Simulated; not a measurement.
# Ligand exchange: C2H5BrMg + CuF → C2H5FMg + CuBr

Species: C2H5BrMg `C[CH2][Mg][Br]`, singlet; CuF (fluorocopper), singlet; C2H5FMg `C[CH2][Mg][F]`, singlet; CuBr (copper(i) bromide), singlet. The partners trade Br for F: Mg–Br and Cu–F bonds give way to Mg–F and Cu–Br.

Shapes, held fixed at every level: PBE0-D4/def2-TZVP. Programs: an electronic-structure code. The zero-point and thermal change to 298 K, harmonic and unscaled (PBE0-D4/def2-TZVP), is +0.4 kJ/mol.

```
                level                    kind  ΔH(298 K) (kJ/mol) core time (sum over the molecules)
          HF/def2-SVP            Hartree–Fock              -116.0                                  –
     SPW92/def2-TZVPP                     LDA               -92.8                              8.8 s
    PBE-D4/def2-TZVPP                     GGA               -87.8                               17 s
 r2SCAN-D4/def2-TZVPP                meta-GGA               -86.7                               29 s
  B3LYP-D4/def2-TZVPP           global hybrid               -93.4                               28 s
   PBE0-D4/def2-TZVPP           global hybrid               -93.8                               18 s
r2SCAN0-D4/def2-TZVPP           global hybrid               -94.2                               28 s
   wB97X-V/def2-TZVPP  range-separated hybrid               -88.1                               46 s
```

wB97X-V/def2-TZVPP gives ΔH(298 K) = -88.1 kJ/mol; the levels span -116.0 to -86.7. The median of the levels is -93.1. No measured value is set beside it here. Relativity is left out for Br unless named. Core time is wall time times threads, on shared x86 and Arm servers, and rough.

Run times: 36 timed runs behind this (inputs of 2 to 9 atoms) needed 0.4 s to 1.8 min of wall time each (median 2.5 s), on 2 to 4 threads of various AMD EPYC and Intel Xeon processors (where recorded). For example: PBE-D4/def2-TZVPP single point (4 runs), 0.45 to 2.9 s each; PBE0-D4/def2-TZVP vibrational analysis (4 runs), 5.5 s to 1.8 min each. The times give a sense of scale, and aren't a controlled comparison. Some hosts were shared, so the times are rough. The program was a development build.
